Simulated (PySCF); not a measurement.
## Structure from 2D NMR

Compound of formula C4H11NSi2. Correlations simulated from computed shifts and the bond graph:

HSQC (one-bond C–H):
```csv
δH,δC
2.85,26.5
1.50,25.4
0.34,7.7
```

COSY cross peaks (H two or three bonds apart, from the bond graph; peaks can be absent where the dihedral angle is near 90°):
```csv
δH,δH
4.06,0.34
4.05,0.34
2.85,1.50
2.85,0.34
```

HMBC (two and three bonds, from the bond graph):
```csv
δH,δC
4.06,"26.5, 7.7"
4.05,"26.5, 7.7"
2.85,"125.9, 25.4, 7.7"
1.50,"125.9, 26.5, 7.7"
0.34,"125.9, 26.5, 25.4"
```

Carbons without hydrogens: δ 125.9.

[PySCF 2.14.0 with density-fitted response routines: geometry: GFN2-xTB; shieldings: GIAO PBE0/pcSseg-1; equivalent nuclei averaged; single conformer; no relativistic terms; no solvent]

Referencing at the same level of theory: ¹H (σ = 31.72 ppm), ¹³C (σ = 186.93 ppm) against TMS.

Exchangeable hydrogens are left out of these lists.

**Question.** Work out the connectivity.

**Answer.** SMILES C([C@H](C)C#N)([SiH3])[SiH3].

Atom-mapped SMILES (the numbers label the heavy atoms): `[CH3:1][C@H:2]([C:3]#[N:4])[CH:5]([SiH3:6])[SiH3:7]`; H(Xn) means a hydrogen on atom n.

1. δC 125.9 is C3, a nitrile carbon.
2. δC 26.5 is C2, an sp3 CH α to a nitrile (δH 2.85).
3. δC 25.4 is C1, a methyl carbon (δH 1.50).
4. δC 7.7 is C5, an sp3 CH bonded to 2 Si (δH 0.34).
5. HMBC from δH 2.85 reaches the proton-free carbon C3.
6. HMBC from δH 1.50 reaches the proton-free carbon C3.
7. HMBC from δH 0.34 reaches the proton-free carbon C3.
8. COSY links 4.06–0.34, 4.05–0.34, 2.85–1.50, 2.85–0.34.

The shifts were computed for this structure.

Shifts are as computed. Against solution values, carbons near 30 ppm lie about +3 ppm off and those near 130 ppm about +5 ppm. Of 1211 compounds with measured shifts, 218 miss one by over three times the rms of a fit or turn the order of signals round; such compounds aren't used in these exercises.

Cost: the PBE0/pcSseg-1 NMR shielding run behind this (18 atoms in its input) took 52 s (wall time) on one thread of Intel Xeon at 2.7 GHz, with a peak memory of 0.85 GiB. The host was shared, so the time is rough.
